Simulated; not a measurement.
**Nudged elastic band run: CH3ClO2Si**

Input file:

```yaml
crystal:
  periodic: [false, false, false]
  atoms:
    - { symbol: O, position_ang: [0.007872, 1.172748, 1.482967] }
    - { symbol: Si, position_ang: [0.663267, 0.004393, 0.540059] }
    - { symbol: O, position_ang: [0.765803, 0.236135, -1.129704] }
    - { symbol: C, position_ang: [-0.26903, -0.710396, -0.84319] }
    - { symbol: Cl, position_ang: [-1.919277, -0.079145, -1.13536] }
    - { symbol: H, position_ang: [-0.829139, 1.535318, 1.166268] }
    - { symbol: H, position_ang: [1.839887, -0.547171, 1.228802] }
    - { symbol: H, position_ang: [-0.167284, -1.668882, -1.365743] }
basis:
  gaussian: { orbitals: def2-SVP }
hamiltonian:
  xc: pbe0
  dispersion: d4
neb:
  order_check: false
  images: 9
  f_tol: 0.03
  max_iterations: 59
  final_atoms:
    - { symbol: O, position_ang: [-0.40821745, 1.21564039, 1.27427872] }
    - { symbol: Si, position_ang: [0.44315099, 0.07013744, 0.46805986] }
    - { symbol: O, position_ang: [0.68265767, 0.23624007, -1.19099202] }
    - { symbol: C, position_ang: [-0.30468908, -0.77986729, -0.94617738] }
    - { symbol: Cl, position_ang: [-1.94074347, -0.36994658, -1.49405723] }
    - { symbol: H, position_ang: [0.03765765, 1.72986376, 1.95322931] }
    - { symbol: H, position_ang: [1.61955325, -0.39628729, 1.23404919] }
    - { symbol: H, position_ang: [-0.03727055, -1.76278051, -1.35429145] }
  initial_path:
    images:
      - { positions_ang: [[0.007872, 1.172748, 1.482967], [0.663267, 0.004393, 0.540059], [0.765803, 0.236135, -1.129704], [-0.26903, -0.710396, -0.84319], [-1.919277, -0.079145, -1.13536], [-0.829139, 1.535318, 1.166268], [1.839887, -0.547171, 1.228802], [-0.167284, -1.668882, -1.365743]] }
      - { positions_ang: [[0.03099957, 1.2166087, 1.43126339], [0.63785645, 0.0024498, 0.54222178], [0.76500812, 0.23460282, -1.12011559], [-0.2610745, -0.70142169, -0.86113994], [-1.91559549, -0.08646598, -1.17565905], [-0.83528833, 1.51295488, 1.24760336], [1.82959561, -0.56084006, 1.20873275], [-0.15940243, -1.67488848, -1.3288077]] }
      - { positions_ang: [[0.05412713, 1.2604694, 1.37955979], [0.61244591, 0.0005066, 0.54438457], [0.76421325, 0.23307064, -1.11052718], [-0.25311899, -0.69244737, -0.87908988], [-1.91191398, -0.09378697, -1.21595811], [-0.84143767, 1.49059176, 1.32893871], [1.81930421, -0.57450911, 1.18866351], [-0.15152086, -1.68089495, -1.2918724]] }
      - { positions_ang: [[0.0772547, 1.30433011, 1.32785618], [0.58703536, -0.0014366, 0.54654735], [0.76341837, 0.23153846, -1.10093877], [-0.24516349, -0.68347306, -0.89703983], [-1.90823247, -0.10110795, -1.25625716], [-0.847587, 1.46822864, 1.41027407], [1.80901282, -0.58817817, 1.16859426], [-0.14363929, -1.68690143, -1.25493711]] }
      - { positions_ang: [[0.10038227, 1.34819081, 1.27615258], [0.56162482, -0.0033798, 0.54871014], [0.76262349, 0.23000629, -1.09135036], [-0.23720798, -0.67449875, -0.91498977], [-1.90455096, -0.10842894, -1.29655622], [-0.85373634, 1.44586552, 1.49160943], [1.79872142, -0.60184722, 1.14852501], [-0.13575772, -1.6929079, -1.21800181]] }
      - { positions_ang: [[0.12350983, 1.39205151, 1.22444897], [0.53621427, -0.005323, 0.55087292], [0.76182862, 0.22847411, -1.08176195], [-0.22925248, -0.66552444, -0.93293971], [-1.90086945, -0.11574992, -1.33685527], [-0.85988567, 1.4235024, 1.57294478], [1.78843003, -0.61551628, 1.12845577], [-0.12787615, -1.69891438, -1.18106651]] }
      - { positions_ang: [[0.01716438, 1.35676928, 1.23441492], [0.51760162, 0.00976909, 0.53431031], [0.74599443, 0.2300273, -1.10360797], [-0.2443398, -0.68839301, -0.93558725], [-1.90884426, -0.16658925, -1.36829566], [-0.68037701, 1.48477467, 1.64900169], [1.75465467, -0.57167048, 1.14957445], [-0.10975503, -1.71168761, -1.2157115]] }
      - { positions_ang: [[-0.08918108, 1.32148706, 1.24438087], [0.49898896, 0.02486118, 0.5177477], [0.73016024, 0.23158049, -1.12545398], [-0.25942712, -0.71126158, -0.93823478], [-1.91681906, -0.21742859, -1.39973605], [-0.50086834, 1.54604695, 1.72505859], [1.72087931, -0.52782468, 1.17069314], [-0.09163391, -1.72446083, -1.25035649]] }
      - { positions_ang: [[-0.19552654, 1.28620484, 1.25434682], [0.4803763, 0.03995327, 0.50118509], [0.71432605, 0.23313369, -1.1473], [-0.27451444, -0.73413015, -0.94088232], [-1.92479386, -0.26826792, -1.43117644], [-0.32135968, 1.60731922, 1.8011155], [1.68710396, -0.48397888, 1.19181182], [-0.07351279, -1.73723406, -1.28500147]] }
      - { positions_ang: [[-0.30187199, 1.25092261, 1.26431277], [0.46176364, 0.05504536, 0.48462247], [0.69849186, 0.23468688, -1.16914601], [-0.28960176, -0.75699872, -0.94352985], [-1.93276867, -0.31910725, -1.46261684], [-0.14185102, 1.66859149, 1.8771724], [1.6533286, -0.44013309, 1.2129305], [-0.05539167, -1.75000728, -1.31964646]] }
      - { positions_ang: [[-0.40821745, 1.21564039, 1.27427872], [0.44315099, 0.07013744, 0.46805986], [0.68265767, 0.23624007, -1.19099202], [-0.30468908, -0.77986729, -0.94617738], [-1.94074347, -0.36994658, -1.49405723], [0.03765765, 1.72986376, 1.95322931], [1.61955325, -0.39628729, 1.23404919], [-0.03727055, -1.76278051, -1.35429145]] }
```

Run as:

```bash
$ dft run input.yaml --threads 2 --pin off --max-ram 3072MiB --backend cpu --events-out ev --progress --plain --runs-dir out
```

Output, in part (warnings, iteration lines, the closing report on the highest movable image, with atoms numbered from 0):

```
NEB end point (image 0): max|allowed force component| = 1.351e-2 eV/Å (the criterion of neb.relax_end_points is 1.000e-2)
NEB end point (image 10): max|allowed force component| = 6.301e-3 eV/Å (the criterion of neb.relax_end_points is 1.000e-2)
NEB iter   1: max|band force component| = 4.977e1 eV/Å  barrier→ = 6.4242 eV  barrier← = 6.2532 eV  Δτ_max = 0.1997 Å  (286 SCF iters)
NEB iter   2: max|band force component| = 4.116e0 eV/Å  barrier→ = 0.6511 eV  barrier← = 0.4801 eV  Δτ_max = 0.1912 Å  (267 SCF iters)
NEB iter   3: max|band force component| = 2.393e0 eV/Å  barrier→ = 0.3998 eV  barrier← = 0.2288 eV  Δτ_max = 0.0989 Å  (259 SCF iters)
NEB iter   4: max|band force component| = 7.276e-1 eV/Å  barrier→ = 0.2742 eV  barrier← = 0.1032 eV  Δτ_max = 0.0654 Å  (252 SCF iters)
NEB iter   5: max|band force component| = 6.323e-1 eV/Å  barrier→ = 0.2455 eV  barrier← = 0.0745 eV  Δτ_max = 0.1216 Å  (242 SCF iters)
NEB iter   6: max|band force component| = 1.122e0 eV/Å  barrier→ = 0.2197 eV  barrier← = 0.0487 eV  Δτ_max = 0.0605 Å  (246 SCF iters)
NEB iter   7: max|band force component| = 6.708e-1 eV/Å  barrier→ = 0.2086 eV  barrier← = 0.0376 eV  Δτ_max = 0.0596 Å  (236 SCF iters)
NEB iter   8: max|band force component| = 1.338e-1 eV/Å  barrier→ = 0.2054 eV  barrier← = 0.0344 eV  CI = image 6  Δτ_max = 0.0945 Å  (226 SCF iters)
NEB iter   9: max|band force component| = 8.951e-2 eV/Å  barrier→ = 0.2069 eV  barrier← = 0.0359 eV  CI = image 6  Δτ_max = 0.0143 Å  (240 SCF iters)
NEB iter  10: max|band force component| = 9.504e-2 eV/Å  barrier→ = 0.2064 eV  barrier← = 0.0355 eV  CI = image 6  Δτ_max = 0.0068 Å  (229 SCF iters)
NEB iter  11: max|band force component| = 2.766e-2 eV/Å  barrier→ = 0.2064 eV  barrier← = 0.0354 eV  CI = image 6  Δτ_max = 0.0000 Å  (453 SCF iters)
Total energy: -25557.25522386 eV, -939.2118061472 hartree
Atom 0 at    -0.038583     1.467192     1.141489 Å, force    -0.003734    -0.004806     0.005262 eV/Å
Atom 1 at     0.558153     0.100203     0.460771 Å, force    -0.003087     0.011430     0.004216 eV/Å
Atom 2 at     0.780992     0.161705    -1.203076 Å, force    -0.001242    -0.005253    -0.000662 eV/Å
Atom 3 at    -0.291368    -0.745133    -0.908605 Å, force     0.015133    -0.003176     0.000368 eV/Å
Atom 4 at    -1.887714    -0.200547    -1.458420 Å, force    -0.009231     0.002383    -0.002595 eV/Å
Atom 5 at    -0.566164     1.420408     1.943687 Å, force     0.004378     0.000994    -0.004452 eV/Å
Atom 6 at     1.658267    -0.496610     1.246684 Å, force    -0.000304    -0.002352    -0.001745 eV/Å
Atom 7 at    -0.121483    -1.764218    -1.278432 Å, force    -0.001913     0.000779    -0.000391 eV/Å
Dipole moment:     0.060007    -0.242222     0.766224 e Å
```

It converged. A vibrational analysis at the climbing image gives one clearly imaginary mode, 244i cm⁻¹: a first-order saddle point.

Final band (atoms are numbered from 1 in the order of the input):

```csv
image,path coordinate (Å),energy (kJ/mol),dihedral H6–O1–Si2–O3 (°)
0,0.00,0.0,47
1,0.20,1.3,57
2,0.39,5.2,73
3,0.59,10.9,93
4,0.78,16.1,113
5,0.98,19.1,133
6,1.17,19.9,151
7,1.42,19.2,173
8,1.66,18.0,-165
9,1.90,16.9,-141
10,2.14,16.5,-117
```

Run time: 3.9 min on 2 threads of Intel(R) Xeon(R) Platinum 8259CL CPU @ 2.50GHz (Skylake/Cascade Lake), with other jobs on the host, peak memory 0.22 GiB.
